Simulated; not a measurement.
`B[SiH](N)[SiH2]F` + `CC(O)(F)F` → `CC(O)(F)[SiH2]F` + `B[SiH](N)F`  (formal exchange of groups at the Si–Si bond)

Program: an electronic-structure code. Geometries: PBE0-D4/def2-TZVP. ΔE: electronic, gas phase. CCSD(T)/CBS is the MP2 limit (def2-TZVPP, def2-QZVPP) plus CCSD(T) − MP2 in def2-TZVPP, frozen cores. DFT in def2-TZVPP. B3LYP here is the variant with VWN-RPA as its local correlation; programs differ in this. One conformer a species, not always the lowest.

`B[SiH](N)[SiH2]F`:

Cartesian coordinates in Å:
```
B 0.284 1.877 0.628
Si -0.537 0.284 -0.240
N -1.709 -0.517 0.736
Si 1.247 -1.175 -0.713
F 2.180 -1.381 0.582
H 1.073 2.523 0.002
H 0.066 2.206 1.757
H -1.009 0.684 -1.611
H -2.307 0.015 1.346
H -2.157 -1.365 0.432
H 2.104 -0.626 -1.798
H 0.765 -2.524 -1.122
```

`CC(O)(F)F`:

Z-matrix (Å, degrees):
```
C
C 1 1.498
H 1 1.089 2 109.2
H 1 1.089 2 109.4 3 -120.1
H 1 1.089 2 109.4 3 120.1
O 2 1.354 1 111.3 3 180.0
F 2 1.366 1 110.6 3 -57.6
F 2 1.366 1 110.6 3 57.6
H 6 0.965 2 108.4 1 180.0
```

`CC(O)(F)[SiH2]F`:

Z-matrix (Å, degrees):
```
C
C 1 1.507
H 1 1.091 2 111.0
H 1 1.091 2 110.1 3 -120.8
H 1 1.096 2 109.6 3 119.3
O 2 1.378 1 113.0 3 -177.0
F 2 1.413 1 106.9 3 -57.3
Si 2 1.908 1 115.6 3 58.1
H 6 0.965 2 109.4 1 41.4
F 8 1.600 2 108.5 1 56.5
H 8 1.482 2 108.9 1 -60.7
H 8 1.478 2 110.1 1 175.9
```

`B[SiH](N)F`:

```xyz
9

B    -0.178    0.860   -1.361
Si    0.392    0.295    0.477
N    -0.439   -1.154    0.811
F     1.999    0.155    0.451
H    -0.663    1.924   -1.608
H    -0.069    0.089   -2.271
H     0.099    1.201    1.615
H    -0.632   -1.470    1.747
H    -0.510   -1.899    0.138
```

Problem. Is it downhill or uphill in electronic energy at CCSD(T)/CBS, and by how much? (An estimate is asked.)

Solution. The calculation gave: Downhill: ΔE = -36.0 kcal/mol.

Problem. What do these levels give: PBE-D4, r2SCAN-D4, B3LYP-D4, ωB97M-V, B2PLYP, PBE, B3LYP, MP2/def2-TZVPP, CCSD(T)/def2-TZVPP, HF/def2-QZVPP, SCS-MP2/def2-QZVPP, CCSD/CBS(def2)? (Best estimate.)

Solution. The calculation gave: PBE-D4 -29.0, r2SCAN-D4 -31.3, B3LYP-D4 -34.2, ωB97M-V -34.6, B2PLYP -35.5, PBE -28.9, B3LYP -34.0, MP2/def2-TZVPP -37.4, CCSD(T)/def2-TZVPP -34.4, HF/def2-QZVPP -35.0, SCS-MP2/def2-QZVPP -38.5, CCSD/CBS(def2) -36.3 kcal/mol.

Largest T1 diagnostic among the species: 0.013.

Wall-clock times of runs on species here (9 to 12 atoms): PBE-D4/def2-TZVPP single point (4 runs), 2.3 to 3.1 s each on 2 to 4 threads; B3LYP-D4/def2-TZVPP single point (4 runs), 3.2 to 6 s each on 2 to 4 threads; B97M-V/def2-TZVPP single point (2 runs), 6.5 to 12 s each on 2 threads; wB97M-V/def2-TZVPP single point (4 runs), 8.5 to 16 s each on 2 to 4 threads; PBE0-D4/def2-TZVP relaxation (4 runs), 29 to 67 s each on 2 to 4 threads; CCSD(T)/def2-TZVPP single point (4 runs), 51 s to 6.9 min each on 2 to 4 threads. They ran on various Arm Neoverse and Intel Xeon processors. The hosts were shared with other jobs. The program was a development build.
